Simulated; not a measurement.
C2+, 4 electrons, occupied as 2s2 3d2 (not the ground configuration).

Calculated with a radial shooting solver on a logarithmic mesh with Libxc functionals: Dirac Kohn-Sham, PBE, spin-unpolarised, spherical densities, finite nucleus; open shells are shared between the two j in proportion to 2j + 1; Fermi nuclear charge, rms radius 2.4702 fm.

Energy parts (eV):
part                    energy
total                 -267.885
kinetic                266.215
electron-nucleus      -608.302
Hartree                113.417
exchange-correlation   -39.216

Orbitals (lengths in bohr, moments of r in powers of bohr; <r^-3> diverges for s and p1/2):
| orbital | occ. | eigenvalue (eV) | <r^4> | <r> | <r^-3> | <r^2> |
|---|---|---|---|---|---|---|
| 2s1/2 | 2 | -69.1484 | 2.944 | 1.058 | - | 1.314 |
| 2p1/2 | 0 | -64.6620 | 1.970 | 0.9088 | - | 1.003 |
| 2p3/2 | 0 | -64.6136 | 1.975 | 0.9094 | 7.511 | 1.004 |
| 3d3/2 | 0.8 | -13.6520 | 119.4 | 2.639 | 0.2024 | 8.207 |
| 3d5/2 | 1.2 | -13.6502 | 119.4 | 2.640 | 0.2022 | 8.209 |

The highest occupied level is 3d5/2 at -13.650 eV. The configuration is held as typed, so some empty levels lie below it. The electron density at the nucleus is 15.38 e/bohr^3. The density falls to 0.001 e/bohr^3 at r = 4.18 bohr. Summed over all electrons, <r^2> = 19.05 bohr^2, which gives a Langevin (diamagnetic) susceptibility term of -15.1 x 10^-6 cm^3/mol.

Timing: the run behind this needed 0.03 s (wall time) on one thread (processor not recorded).
